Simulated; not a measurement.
A set of 12 reactions (group exchange), with CCSD(T)/CBS values in kJ/mol:

| reaction | ΔE |
| --- | --- |
| `C=C(C)[SeH]` + `FC1C=N1` → `FC1([SeH])C=N1` + `C=CC` | 17.6 |
| `FB(F)[SeH]` + `C=C(Cl)I` → `FB(F)I` + `C=C(Cl)[SeH]` | -1.1 |
| `C/C(O)=[N]\[AlH2]` + `[SiH3]B1C[SiH2]1` → `[AlH2][CH]1[SiH2]B1[SiH3]` + `CC(=N)O` | -3.1 |
| `N=C(O)[SiH2][SiH3]` + `[Cl][AlH][Cl]` → `[SiH3][Al]([Cl])[Cl]` + `N=C(O)[SiH3]` | -7.5 |
| `[SeH][SiH]1BS1` + `CC[TeH]` → `CC([SeH])[TeH]` + `B1[SiH2]S1` | 108.1 |
| `NC[SiH2][NH][AlH2]` + `CB[SiH3]` → `CB[SiH2][AlH2]` + `NC[SiH2]N` | 89.6 |
| `O[SiH2]/C(O)=C\Cl` + `O[SiH2]F` → `O[SiH2][SiH](O)F` + `O/C=C\Cl` | 10.9 |
| `B[C@@H]1C[Si@@H]1F` + `BC=C` → `B/C=C/B` + `F[SiH]1CC1` | 42.5 |
| `[CH3][SnH]([AlH2])[SiH3]` + `CF` → `FC[SiH3]` + `[CH3][SnH2][AlH2]` | 58.9 |
| `C[NH][SnH]([F])[O]C` + `C=C(N)O` → `C[O][SnH]([NH2])[F]` + `C=C(O)NC` | -20.3 |
| `OC[SiH]1C[SiH2]1` + `CBOCN` → `CB[SiH]1C[SiH2]1` + `NCOCO` | 112.1 |
| `C#CBF` + `[F][AlH2]` → `F[BH][AlH][F]` + `C#C` | 91.7 |

Gas-phase electronic energies from the program, PBE0-D4/def2-TZVP geometries. CCSD(T)/CBS is the MP2 limit (def2-TZVPP, def2-QZVPP) plus CCSD(T) − MP2 in def2-TZVPP, frozen cores. This one scheme is used for every species. Double bonds are as drawn, so ΔE can hold a change between cis and trans. DFT in def2-TZVPP. B3LYP here is the variant with VWN-RPA as its local correlation; programs differ in this. def2 core potentials past Kr. For I, Se, Sn, Te outer-core shells are correlated without core-valence functions, which leaves a few kJ/mol of doubt a bond. Scalar relativity is left out up to krypton. One conformer a species, not always the lowest. Close contacts that the SMILES don't draw, and that count in the energies: H···Al 1.99 Å in `[AlH2][CH]1[SiH2]B1[SiH3]`; H···Si 1.64 Å in `OC[SiH]1C[SiH2]1`.

Question: Give the mean, mean absolute and largest difference (level minus CCSD(T)/CBS, kJ/mol) for: B3LYP-D4, ωB97M-V, PBE, r2SCAN, PBE0, B3LYP, MP2/def2-TZVPP, SCS-MP2/def2-TZVPP, CCSD/def2-TZVPP, CCSD(T)/def2-TZVPP, HF/def2-QZVPP, MP2/def2-QZVPP, MP2/CBS(def2), CCSD/CBS(def2). (Best estimate.)

Answer: the program gave:
```tsv
level	mean	mean absolute	largest
B3LYP-D4	1.6	4.5	16.9
ωB97M-V	1.1	4.4	14.1
PBE	-4.6	6.3	-22.6
r2SCAN	-1.3	4.9	-10.7
PBE0	-3.5	5.4	-17.2
B3LYP	1.1	6.5	21.1
MP2/def2-TZVPP	1.6	4.5	9.7
SCS-MP2/def2-TZVPP	1.7	4.4	11.5
CCSD/def2-TZVPP	0.3	2.7	7.7
CCSD(T)/def2-TZVPP	-0.4	1.5	-3.6
HF/def2-QZVPP	4.8	12.2	36.8
MP2/def2-QZVPP	1.9	4.1	8.9
MP2/CBS(def2)	2.0	3.8	8.3
CCSD/CBS(def2)	0.7	2.0	7.7
```

The largest T1 diagnostic in the set is 0.017, for `B1[SiH2]S1` (customary mark 0.02).

CCSD(T)/CBS is a level of theory with its own doubt, and the functionals carry their triple-zeta basis error, so these figures describe this set and don't rank the functionals.

Wall-clock times of runs on species here (4 to 14 atoms): PBE0-D4/def2-TZVPP single point (48 runs), 0.3 to 8.5 s each on 2 to 4 threads, plus one NVIDIA H100 GPU for one of the runs; B97M-V/def2-TZVPP single point (36 runs), 0.85 to 31 s each on 2 to 4 threads; wB97M-V/def2-TZVPP single point (48 runs), 1.1 to 33 s each on 2 to 4 threads, plus one NVIDIA H100 GPU for one of the runs; MP2/def2-QZVPP single point (43 runs), 4.8 to 42 s each on 2 to 4 threads, plus one NVIDIA H100 GPU for one of the runs; PBE0-D4/def2-TZVP relaxation (48 runs), 1.4 s to 3.1 min each on 2 to 4 threads, plus one NVIDIA H100 GPU for one of the runs; PBE0-D4/def2-TZVP vibrational analysis (36 runs), 3 s to 4.4 min each on 2 to 4 threads. They ran on various AMD EPYC, Arm Neoverse and Intel Xeon processors (where recorded). Some hosts and some GPUs were shared, and the program was a development build.
